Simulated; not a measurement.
Values are calculated unless marked as measured or tabulated.
Ionisation of the einsteinium ion Es+, [Rn] 5f11 7s1, to [Rn] 5f11 as the strength of local exchange is varied. Level of theory: scalar-relativistic Kohn-Sham, Slater X-alpha exchange (alpha = 2/3 is LDA exchange), no correlation, spin-polarised, spherical densities, finite nucleus; open shells are filled with parallel spins first (spin-orbit coupling, left out, can overturn this in heavy ions); Fermi nuclear charge, rms radius 5.85 fm (estimated from 0.836 A^(1/3) + 0.57 fm) (a radial shooting solver on a logarithmic mesh with Libxc functionals).

| alpha | E(Es+) (hartree) | exchange (hartree) | IE (eV) | -e of the level emptied (eV) | <r> of it (bohr) |
|---|---|---|---|---|---|
| 0.664 | -33765.3806 | -511.0687 | 12.191 | 9.396 (7s) | 3.545 |
| 0.667 | -33767.7115 | -513.4155 | 12.210 | 9.415 (7s) | 3.542 |
| 0.816 | -33883.6945 | -630.3931 | 13.163 | 10.422 (7s) | 3.426 |
| 0.861 | -33918.8058 | -665.8843 | 13.459 | 10.737 (7s) | 3.392 |
| 1.044 | -34061.9868 | -810.9893 | 14.699 | 12.067 (7s) | 3.263 |

NIST Atomic Spectra Database: 12.2 +/- 0.4 eV (semi-empirical). The Delta-SCF value meets it near alpha = 0.67. Open shells are spherical and high-spin; term and fine-structure splittings are not resolved. Spin-orbit splitting is averaged out at the scalar-relativistic level.

Run times: 10 timed runs behind this took 0.27 to 0.28 s of wall time each (median 0.27 s), on one thread (processor not recorded).
